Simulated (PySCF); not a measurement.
C₆H₁₅Al, triplet, at a GFN2-xTB geometry (such geometries of metal compounds can be far from the true shape) (a higher spin typed on purpose: for a closed-shell molecule this is an excited state).

The PySCF input:
```python
from pyscf import gto, scf, cc

mol = gto.M(
    atom='''
Al   -0.047642    0.836812    0.372784
C     1.518630    0.099237   -0.840983
C     1.569681    0.799493   -2.186872
H     1.406869   -0.981159   -0.975676
H     2.446587    0.275276   -0.286759
H     1.675241    1.876831   -2.062676
H     0.662387    0.612223   -2.758869
H     2.417334    0.444986   -2.778890
C    -1.697761   -0.338480   -0.227256
C    -2.421788    0.266312   -1.417107
H    -2.369135   -0.390996    0.636550
H    -1.368471   -1.356633   -0.457918
H    -1.774405    0.300256   -2.291869
H    -2.749315    1.282453   -1.199200
H    -3.304920   -0.322711   -1.677348
C     0.445131   -0.217330    2.152189
C     0.661565   -1.715192    2.088540
H    -0.374466    0.024503    2.836058
H     1.344437    0.286612    2.519729
H     1.490146   -1.961650    1.428360
H    -0.231126   -2.223077    1.730154
H     0.895448   -2.109704    3.081100
''',
    basis='sto-3g',
    charge=0,
    spin=2,
    verbose=5,
)

mf = scf.UHF(mol)
mf.kernel()

mycc = cc.CCSD(mf, frozen=10)
mycc.kernel()
et = mycc.ccsd_t()
print('E(CCSD(T)) = %.10f' % (mycc.e_tot + et))
```

Q: What does this run give for the SCF-reference dipole moment, SCF-reference Mulliken (on the basis functions themselves) charges in atom order, number of basis functions, coupled-cluster correlation energy (without the perturbative part), total energy, SCF-reference <S^2>?

A: 
| Property | Result |
|---|---|
| SCF-reference dipole moment | 3.90 D |
| SCF-reference Mulliken (on the basis functions themselves) charges in atom order | Al1 0.65, C2 -0.29, C3 -0.18, H4 0.01, H5 0.00, H6 0.04, H7 0.04, H8 0.04, C9 -0.30, C10 -0.18, H11 0.00, H12 0.01, H13 0.04, H14 0.04, H15 0.04, C16 -0.15, C17 -0.19, H18 0.08, H19 0.08, H20 0.08, H21 0.08, H22 0.07 |
| number of basis functions | 54 |
| coupled-cluster correlation energy (without the perturbative part) | -0.4441 Eh |
| total energy | -472.5040 Eh |
| SCF-reference <S^2> | 2.022 |

These values belong to the state on which the SCF converged, which isn't shown to be the lowest. The core has 11 orbitals (Al 1s, 2s and 2p, and six C 1s), so `frozen=10` splits the Al 2p shell and leaves one of its orbitals correlated. The coupled-cluster energies hold for this unusual choice only.
